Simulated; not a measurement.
The curium ion Cm71+, configuration [Ar] 3d7.

All-electron calculation, Dirac Kohn-Sham, PBE, spin-unpolarised, spherical densities, finite nucleus; open shells fill j = l - 1/2 first; Fermi nuclear charge, rms radius 5.8153 fm. Program: a radial shooting solver on a logarithmic mesh with Libxc functionals.

Energy parts (Ry):
part                        energy
total                  -52219.0645
kinetic                 67527.8969
electron-nucleus      -125735.4103
Hartree                  6621.8335
exchange-correlation     -633.3846

Orbitals (lengths in bohr, moments of r in powers of bohr; <r^-3> diverges for s and p1/2; r(max) is where P^2 peaks):
orbital	occ.	eigenvalue (Ry)	<1/r>	<r^4>	r(max)	<r^-3>
1s1/2	2	-9823.096	132.4	1.559e-07	0.007511	-
2s1/2	2	-2170.194	33.95	0.00002029	0.04538	-
2p1/2	2	-2113.783	33.94	0.00001139	0.03194	-
2p3/2	4	-1762.492	24.05	0.00002297	0.04135	41720
3s1/2	2	-807.3106	12.73	0.0006377	0.1263	-
3p1/2	2	-783.1453	12.64	0.0005260	0.1163	-
3p3/2	4	-694.8894	10.00	0.0008422	0.1338	11500
3d3/2	4	-659.5571	9.863	0.0005007	0.1018	2076
3d5/2	3	-641.4654	9.354	0.0005711	0.1063	1560
4s1/2	0	-411.7714	6.319	0.008060	0.2607	-
4p1/2	0	-401.1506	6.257	0.007538	0.2537	-
4p3/2	0	-368.4732	5.287	0.01059	0.2795	4453

The highest occupied level is 3d5/2 at -8727.6 eV. The density falls to 0.001 e/bohr^3 at r = 0.47 bohr. Summed over all electrons, <r^2> = 0.3211 bohr^2, which gives a Langevin (diamagnetic) susceptibility term of -0.254 x 10^-6 cm^3/mol. For comparison, the ionisation energy in NIST's Atomic Spectra Database is 8820 eV (theoretical). In exact Kohn-Sham theory the highest level is minus the ionisation energy, but local and semilocal functionals leave it too shallow, through self-interaction and a potential that decays too fast; potentials with the right tail come closer. The electron density at the nucleus is 8.585e+06 e/bohr^3.

Beside tabulated values, note that spin-unpolarised runs miss the spin-polarisation part of the exchange energy of open shells.

Run time: the run behind this took 0.07 s (wall time) on one thread (processor not recorded).
